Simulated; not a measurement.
`C[SiH2][GaH][Br]` → `[GaH2][Br]` + `C[SiH]`  (silylene formation by 1,1-elimination)

Calculated with an electronic-structure code (gas phase, PBE0-D4/def2-TZVP geometries, no zero-point term in ΔE). CCSD(T)/CBS adds triple-zeta CCSD(T) − MP2 to the extrapolated MP2 energy (def2 sets, frozen cores). This one scheme is used for every species. DFT in def2-TZVPP. HSE06 is defined as in plane-wave codes. For Br, Ga outer-core shells are correlated without core-valence functions, which leaves a few kJ/mol of doubt a bond. Scalar relativity is left out up to krypton. One conformer a species, not always the lowest.

(1) Is it downhill or uphill in electronic energy at CCSD(T)/CBS, and by how much? (Best estimate.)

(2) What do these levels give: BLYP-D4, B97M-V, PBE0-D4, r2SCAN0-D4, CAM-B3LYP-D4, ωB97M-V, PBE-QIDH, r2SCAN0, HSE06, LC-ωPBE, CCSD/def2-SVP, MP2/def2-QZVPP? (Estimate.)

Largest T1 diagnostic among the species: 0.012.

Results:

(1) The program gave: Uphill: ΔE = +2.69 eV.

(2) The calculation gave: BLYP-D4 2.56, B97M-V 2.59, PBE0-D4 2.84, r2SCAN0-D4 2.89, CAM-B3LYP-D4 2.67, ωB97M-V 2.59, PBE-QIDH 2.83, r2SCAN0 2.85, HSE06 2.75, LC-ωPBE 2.80, CCSD/def2-SVP 2.45, MP2/def2-QZVPP 2.81 eV.

The D4 term adds +0.16 eV with B3LYP and +0.09 eV with PBE0; it sums over pairs of atoms, weighted by their polarisabilities, and B3LYP, whose exchange is more repulsive, gets the larger term. In def2-TZVPP, CCSD(T) changes the Hartree–Fock value by +0.22 eV (the triples alone add +0.05 eV) and MP2 changes it by +0.38 eV. Leaving LDA and LC-ωPBE aside and taking each functional with its dispersion term where it has one, the values spread over 0.33 eV, from BLYP-D4 to r2SCAN0-D4. LDA lies +0.30 eV from PBE without D4.

B3LYP here is the variant with VWN-RPA as its local correlation; programs differ in this.

Wall times of runs on species here (4 to 10 atoms): BLYP-D4/def2-TZVPP single point (3 runs), 0.95 to 2.2 s each on 2 to 4 threads; B3LYP-D4/def2-TZVPP single point (3 runs), 1.7 to 6 s each on 2 to 4 threads; PBE0-D4/def2-TZVP relaxation (3 runs), 6 s to 1.7 min each on 2 to 4 threads; CCSD(T)/def2-QZVPP single point, 3.9 min on 2 threads. The processor was AMD EPYC 7B13 (where recorded). Some hosts were shared, so the times are rough. The program was a development build.
